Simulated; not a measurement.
Geometry (Å), basis def2-TZVP:
```xyz
2

Cs     0.00000     0.00000    -2.36930
Cs     0.00000     0.00000     2.36930
```

Output of a run of the program:

```
Functional definition: SVWN5
integrals: 0.02 GiB planned
636 factors; their error is unknown
mean field: 0.13 GiB planned
mean field evaluation 1: about -1092.7093 eV, gradient 6.5e0 eV
mean field evaluation 2: about -1092.4697 eV, gradient 1.1e1 eV
mean field evaluation 4: about -1092.9558 eV, gradient 6.5e-2 eV
mean field evaluation 8: about -1092.9504 eV, gradient 1.7e-3 eV
mean field evaluation 16: about -1090.9588 eV, gradient 7.1e0 eV
mean field -1092.95041021 eV, -40.1651867468 hartree, gradient 1.3e-5 eV, S^2 0.000000; 0 other end points of the search recorded, 0 dependent functions left out
the calculation of the forces begins
reference -1092.95044312 eV, -40.1651879563 hartree; 9, 9 occupied and 49, 49 virtual orbitals, 636 factors
relax step   1: F+E_penalty+E_count = -1092.95041021 eV  Δ(F+E_penalty+E_count) = +0.000e0 eV  max|allowed force component| = 7.797e-2 eV/Å  Δτ_max = 0.0000 Å  (32 SCF iters, accepted)
these checks for a lower state are left out or cut short: starts, cluster_reference, orbital_swaps, neighbouring_geometries, increment
integrals: 0.02 GiB planned
636 factors; their error is unknown
mean field: 0.13 GiB planned
mean field -1092.95127695 eV, -40.1652185990 hartree, gradient 2.5e-5 eV, S^2 0.000000; 0 other end points of the search recorded, 0 dependent functions left out
the calculation of the forces begins
reference -1092.95130981 eV, -40.1652198065 hartree; 9, 9 occupied and 49, 49 virtual orbitals, 636 factors
relax step   2: F+E_penalty+E_count = -1092.95127695 eV  Δ(F+E_penalty+E_count) = -8.667e-4 eV  max|allowed force component| = 7.398e-2 eV/Å  Δτ_max = 0.0057 Å  (27 SCF iters, accepted)
these checks for a lower state are left out or cut short: starts, cluster_reference, orbital_swaps, neighbouring_geometries, increment
integrals: 0.02 GiB planned
636 factors; their error is unknown
mean field: 0.13 GiB planned
mean field -1092.95813963 eV, -40.1654707978 hartree, gradient 3.1e-5 eV, S^2 0.000000; 0 other end points of the search recorded, 0 dependent functions left out
the calculation of the forces begins
reference -1092.95817149 eV, -40.1654719686 hartree; 9, 9 occupied and 49, 49 virtual orbitals, 636 factors
relax step   3: F+E_penalty+E_count = -1092.95813963 eV  Δ(F+E_penalty+E_count) = -6.863e-3 eV  max|allowed force component| = 1.358e-2 eV/Å  Δτ_max = 0.1058 Å  (27 SCF iters, accepted)
these checks for a lower state are left out or cut short: starts, cluster_reference, orbital_swaps, neighbouring_geometries, increment
integrals: 0.02 GiB planned
636 factors; their error is unknown
mean field: 0.13 GiB planned
mean field evaluation 32: about -1092.9637 eV, gradient 6.2e-1 eV
mean field -1092.95833150 eV, -40.1654778490 hartree, gradient 1.0e-5 eV, S^2 0.000000; 0 other end points of the search recorded, 0 dependent functions left out
the calculation of the forces begins
reference -1092.95836352 eV, -40.1654790254 hartree; 9, 9 occupied and 49, 49 virtual orbitals, 636 factors
relax step   4: F+E_penalty+E_count = -1092.95833150 eV  Δ(F+E_penalty+E_count) = -1.919e-4 eV  max|allowed force component| = 1.774e-3 eV/Å  Δτ_max = 0.0164 Å  (28 SCF iters, accepted)
integrals: 0.02 GiB planned
636 factors; their error is unknown
mean field: 0.13 GiB planned
mean field -1092.95833150 eV, -40.1654778490 hartree, gradient 1.0e-5 eV, S^2 0.000000; 1 other end points of the search recorded, 0 dependent functions left out
the calculation of the forces begins
reference -1092.95836352 eV, -40.1654790254 hartree; 9, 9 occupied and 49, 49 virtual orbitals, 636 factors
Total energy: -1092.95836352 eV, -40.1654790254 hartree
Atom 0 at     0.000000    -0.000000    -2.274166 Å, force     0.000000     0.000000     0.001774 eV/Å
Atom 1 at    -0.000000     0.000000     2.274166 Å, force    -0.000000    -0.000000    -0.001774 eV/Å
Dipole moment:     0.000000     0.000000     0.000000 e Å
```

### Question
Write an input that produces this run.

### Answer
Several could match; the one computed here: 
Input:
```yaml
crystal:
  periodic: [false, false, false]
  atoms:
    - {symbol: Cs, position_ang: [-0.00000000, -0.00000000, -2.36930431]}
    - {symbol: Cs, position_ang: [0.00000000, 0.00000000, 2.36930431]}
basis:
  gaussian:
    orbitals: def2-TZVP
hamiltonian:
  xc: {name: SVWN5}
relax: {f_tol: 0.003, max_steps: 100}
```
